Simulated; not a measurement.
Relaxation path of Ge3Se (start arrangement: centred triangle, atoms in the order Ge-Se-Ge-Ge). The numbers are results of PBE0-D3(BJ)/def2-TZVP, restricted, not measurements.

```xyz
4

Ge     0.0000     0.0000     0.0000
Se     2.5169     0.0000     0.0000
Ge    -1.2584     2.1797     0.0000
Ge    -1.2584    -2.1797     0.0000
```
Charge 0, spin multiplicity 1.

Energy above the end point at the optimiser's evaluations (trial steps that it rejected included):

(evaluation, kcal/mol): (1, 65.32); (2, 50.04); (3, 49.13); (4, 48.99); (5, 47.74); (6, 44.07); (7, 37.25); (8, 27.31); (9, 15.57); (10, 4.01); (11, 0.11); (12, 0.01); (13, 0.00); (14, 0.00); (15, 0.00)

Distances along the way (Å):

```json
[
 {"evaluation": "1", "Se2–Ge3": "4.36", "Se2–Ge4": "4.36"},
 {"evaluation": "3", "Se2–Ge3": "3.96", "Se2–Ge4": "3.96"},
 {"evaluation": "6", "Se2–Ge3": "3.69", "Se2–Ge4": "3.69"},
 {"evaluation": "9", "Se2–Ge3": "2.95", "Se2–Ge4": "2.95"},
 {"evaluation": "12", "Se2–Ge3": "2.53", "Se2–Ge4": "2.53"},
 {"evaluation": "15", "Se2–Ge3": "2.54", "Se2–Ge4": "2.54"}
]
```

Outcome: the atoms rearrange to a network that is planar, 5 bonds (2 Ge with 2 neighbours, 1 Ge with 3 neighbours, 1 Se with 3 neighbours), SMILES [Ge]1=[Ge]2[Ge]=[Se]12 (C2v). The path kept the planar C2v symmetry of the start throughout, and the end point is not confirmed as a minimum (no reliable Hessian): it may be a saddle point. The multiplicity was held at 1; other spin states were not compared, and one may lie lower.
